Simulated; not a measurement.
Results of a calculation; reference values are marked as such.
Neutral tennessine, configuration [Rn] 5f14 6d9 7s2 7p5 6f1 (a chosen configuration; the ground configuration is not known). Level of theory: scalar-relativistic Kohn-Sham, MS2 meta-GGA, spin-polarised, spherical densities, finite nucleus; open shells are filled with parallel spins first (spin-orbit coupling, left out, can overturn this in heavy ions); meta-GGA in the generalised Kohn-Sham scheme; Fermi nuclear charge, rms radius 6.13 fm (estimated from 0.836 A^(1/3) + 0.57 fm) (a radial shooting solver on a logarithmic mesh with Libxc functionals).

Unscreened Slater integrals over Kohn-Sham orbitals (hartree). They are taken over the spin-up orbitals. Empty in this configuration: 7d.

F0(6f,6f): 0.054095
F2(6f,6f): 0.031204
F4(6f,6f): 0.021253
F6(6f,6f): 0.015894
F0(6f,7p): 0.066946
F2(6f,7p): 0.0037309
G2(6f,7p): 0.00065355
G4(6f,7p): 0.00042267
F0(6f,7s): 0.067041
G3(6f,7s): 0.00028190
F0(6f,6d): 0.067083
F2(6f,6d): 0.0011983
F4(6f,6d): 0.00020304
G1(6f,6d): 0.00024643
G3(6f,6d): 0.00014793
G5(6f,6d): 0.00010406
F0(6f,7d): 0.066213
F2(6f,7d): 0.012423
F4(6f,7d): 0.0050200
G1(6f,7d): 0.0072185
G3(6f,7d): 0.0040193
G5(6f,7d): 0.0027237
F0(7p,7p): 0.35008
F2(7p,7p): 0.19289
F0(7p,7s): 0.39841
G1(7p,7s): 0.19787
F0(7p,6d): 0.42333
F2(7p,6d): 0.15097
G1(7p,6d): 0.058738
G3(7p,6d): 0.049965
F0(7p,7d): 0.21733
F2(7p,7d): 0.083726
G1(7p,7d): 0.072388
G3(7p,7d): 0.045778
F0(7s,7s): 0.49193
F0(7s,6d): 0.55432
G2(7s,6d): 0.17992
F0(7s,7d): 0.22540
G2(7s,7d): 0.015817
F0(6d,6d): 0.67850
F2(6d,6d): 0.36732
F4(6d,6d): 0.25037
F0(6d,7d): 0.22993
F2(6d,7d): 0.038673
F4(6d,7d): 0.014768
G0(6d,7d): 0.0060234
G2(6d,7d): 0.0080255
G4(6d,7d): 0.0068143
F0(7d,7d): 0.17241
F2(7d,7d): 0.087103
F4(7d,7d): 0.056403

Derived for the open shells (J is the average intra-shell exchange parameter used in DFT+U). 6d: Racah B = F2/49 - 5 F4/441 = 0.004658 hartree, C = 35 F4/441 = 0.01987 hartree, C/B = 4.27, F4/F2 = 0.682, J = (F2 + F4)/14 = 0.04412 hartree. 7p: J = F2/5 = 0.03858 hartree. 6f: F4/F2 = 0.681, F6/F2 = 0.509, J = (286 F2 + 195 F4 + 250 F6)/6435 = 0.002648 hartree.

Cost: the calculation behind this took 0.42 s on one thread (processor not recorded).
